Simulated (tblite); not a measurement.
C7H15OP.
SMILES with atom numbers: `[CH3:1][CH2:2][CH2:3][CH2:4][P:5]1(=[O:6])[CH2:7][CH2:8][CH2:9]1` (hydrogens: H10, H11, H12 on C1; H13, H14 on C2; H15, H16 on C3; H17, H18 on C4; H19, H20 on C7; H21, H22 on C8; H23, H24 on C9)

Computed with GFN2-xTB (tblite), gas phase: L-BFGS steps from a force-field or distance-geometry start until the largest atomic force falls under 0.01 eV/Å.

Step 23: E = -796.3391 eV
```
atom  x, y, z in Å  |  force x, y, z in eV/Å
C1      3.4501    0.3239    0.0741   -0.019   0.016  -0.006
C2      1.9576    0.0544   -0.0707   -0.042  -0.030   0.072
C3      1.4842   -1.0230    0.9005   -0.051  -0.066   0.001
C4      0.0237   -1.3844    0.6734   -0.015  -0.012  -0.024
P5     -1.0581    0.0452    1.1096    0.017  -0.019  -0.037
O6     -0.7313    0.6521    2.4027   -0.001   0.024   0.008
C7     -1.4785    1.1906   -0.2965    0.023  -0.017   0.007
C8     -2.9653    1.0165    0.0674    0.015  -0.018  -0.007
C9     -2.8430   -0.3520    0.7657    0.007   0.011   0.002
H10     3.7691    1.0930   -0.6236    0.009   0.032  -0.026
H11     4.0201   -0.5805   -0.1300   -0.001   0.005   0.012
H12     3.6829    0.6588    1.0817   -0.015  -0.017   0.009
H13     1.7431   -0.2526   -1.0999   -0.001   0.003   0.069
H14     1.3928    0.9677    0.1381   -0.021   0.026  -0.032
H15     2.1012   -1.9176    0.7838    0.021  -0.013   0.040
H16     1.5844   -0.6609    1.9279    0.068  -0.001  -0.068
H17    -0.2873   -2.1868    1.3531    0.032   0.037  -0.024
H18    -0.1500   -1.7122   -0.3512   -0.052   0.035  -0.017
H19    -1.2520    0.7481   -1.2646    0.031   0.047  -0.015
H20    -1.0876    2.2050   -0.2511   -0.029  -0.017   0.003
H21    -3.6523    1.0421   -0.7792    0.026  -0.017   0.004
H22    -3.2684    1.7791    0.7853    0.018  -0.020  -0.007
H23    -3.5021   -0.5173    1.6154    0.015   0.019  -0.023
H24    -2.9449   -1.1695    0.0526   -0.036  -0.009   0.058
```

Step 24: E = -796.3405 eV
```
atom  x, y, z in Å  |  force x, y, z in eV/Å
C1      3.4482    0.3254    0.0741   -0.031   0.013   0.001
C2      1.9549    0.0523   -0.0683   -0.023  -0.010   0.039
C3      1.4813   -1.0268    0.9020    0.001  -0.038  -0.025
C4      0.0214   -1.3874    0.6717    0.013   0.007  -0.028
P5     -1.0546    0.0453    1.1072    0.014  -0.023  -0.018
O6     -0.7235    0.6516    2.3998   -0.010   0.026  -0.001
C7     -1.4758    1.1915   -0.2969   -0.018  -0.009   0.006
C8     -2.9644    1.0157    0.0659    0.028  -0.016  -0.010
C9     -2.8394   -0.3521    0.7682   -0.007   0.049  -0.012
H10     3.7649    1.0964   -0.6241   -0.005   0.005  -0.005
H11     4.0212   -0.5779   -0.1305   -0.019   0.026   0.016
H12     3.6801    0.6608    1.0821   -0.008  -0.019   0.000
H13     1.7423   -0.2533   -1.0986   -0.009  -0.002   0.079
H14     1.3889    0.9661    0.1396   -0.009   0.003  -0.028
H15     2.1019   -1.9195    0.7845    0.000  -0.007   0.047
H16     1.5815   -0.6627    1.9287    0.058  -0.017  -0.069
H17    -0.2910   -2.1884    1.3511    0.021   0.019  -0.019
H18    -0.1518   -1.7119   -0.3538   -0.048   0.023  -0.016
H19    -1.2492    0.7548   -1.2681    0.031   0.052   0.006
H20    -1.0860    2.2060   -0.2445   -0.028  -0.015  -0.007
H21    -3.6490    1.0357   -0.7836    0.040  -0.018   0.022
H22    -3.2738    1.7818    0.7792    0.041  -0.055  -0.026
H23    -3.4941   -0.5127    1.6218    0.002   0.010  -0.022
H24    -2.9457   -1.1709    0.0571   -0.034  -0.005   0.070
```

Step 25: E = -796.3420 eV
```
atom  x, y, z in Å  |  force x, y, z in eV/Å
C1      3.4459    0.3270    0.0741   -0.033   0.009   0.011
C2      1.9521    0.0503   -0.0651    0.005   0.017  -0.006
C3      1.4786   -1.0310    0.9028    0.054   0.000  -0.044
C4      0.0194   -1.3899    0.6697    0.034   0.022  -0.026
P5     -1.0513    0.0452    1.1049    0.007  -0.014   0.008
O6     -0.7170    0.6517    2.3968   -0.015   0.022  -0.012
C7     -1.4733    1.1921   -0.2972   -0.042   0.002   0.000
C8     -2.9630    1.0146    0.0644    0.034  -0.012  -0.014
C9     -2.8362   -0.3515    0.7702   -0.014   0.060  -0.014
H10     3.7610    1.0996   -0.6247   -0.024  -0.021   0.019
H11     4.0219   -0.5751   -0.1306   -0.035   0.041   0.015
H12     3.6773    0.6621    1.0825   -0.002  -0.014  -0.005
H13     1.7414   -0.2541   -1.0958   -0.019  -0.011   0.063
H14     1.3852    0.9648    0.1403   -0.002  -0.020  -0.014
H15     2.1026   -1.9215    0.7860   -0.015  -0.011   0.043
H16     1.5804   -0.6646    1.9282    0.039  -0.029  -0.048
H17    -0.2938   -2.1894    1.3489    0.005  -0.006  -0.013
H18    -0.1547   -1.7108   -0.3566   -0.040   0.009  -0.018
H19    -1.2459    0.7619   -1.2713    0.030   0.049   0.017
H20    -1.0851    2.2066   -0.2386   -0.022  -0.004  -0.011
H21    -3.6454    1.0297   -0.7872    0.041  -0.019   0.024
H22    -3.2779    1.7832    0.7735    0.057  -0.072  -0.034
H23    -3.4867   -0.5083    1.6271   -0.014   0.007  -0.012
H24    -2.9472   -1.1726    0.0626   -0.029  -0.006   0.068
```

**Question.** Estimate the geometry and energy of step 26. (The exact step hangs on the optimiser's Hessian estimate; all steps are aligned on step 25, rigid shifts and turns removed.)

**Answer.** E = -796.3434 eV, largest force 0.104 eV/Å
```
atom  x, y, z in Å  |  force x, y, z in eV/Å
C1      3.4429    0.3289    0.0744   -0.024   0.007   0.020
C2      1.9493    0.0484   -0.0618    0.030   0.036  -0.047
C3      1.4766   -1.0354    0.9028    0.086   0.034  -0.048
C4      0.0180   -1.3925    0.6669    0.042   0.030  -0.018
P5     -1.0476    0.0449    1.1026   -0.002   0.003   0.030
O6     -0.7103    0.6522    2.3935   -0.017   0.016  -0.021
C7     -1.4713    1.1929   -0.2975   -0.038   0.012  -0.005
C8     -2.9610    1.0132    0.0624    0.029  -0.009  -0.018
C9     -2.8331   -0.3500    0.7723   -0.013   0.042  -0.003
H10     3.7564    1.1027   -0.6250   -0.039  -0.036   0.036
H11     4.0219   -0.5714   -0.1304   -0.044   0.040   0.011
H12     3.6744    0.6633    1.0828    0.004  -0.003  -0.001
H13     1.7400   -0.2552   -1.0918   -0.029  -0.023   0.021
H14     1.3811    0.9632    0.1408   -0.001  -0.034   0.006
H15     2.1033   -1.9240    0.7885   -0.020  -0.020   0.026
H16     1.5798   -0.6672    1.9266    0.018  -0.034  -0.012
H17    -0.2966   -2.1905    1.3462   -0.005  -0.025  -0.011
H18    -0.1584   -1.7098   -0.3599   -0.027  -0.003  -0.016
H19    -1.2419    0.7704   -1.2743    0.028   0.037   0.018
H20    -1.0848    2.2072   -0.2327   -0.016   0.013  -0.010
H21    -3.6407    1.0228   -0.7907    0.030  -0.017   0.008
H22    -3.2811    1.7835    0.7668    0.063  -0.066  -0.026
H23    -3.4793   -0.5035    1.6324   -0.031   0.012   0.003
H24    -2.9493   -1.1743    0.0698   -0.023  -0.011   0.055
```

The energy changes by -0.0015 eV. The first-order estimate −F·Δx gives -0.0020 eV and the mean of the old and new forces, exact on a quadratic surface, -0.0015 eV. The step makes an angle of 72° with the force vector and moves no atom by more than 0.010 Å.
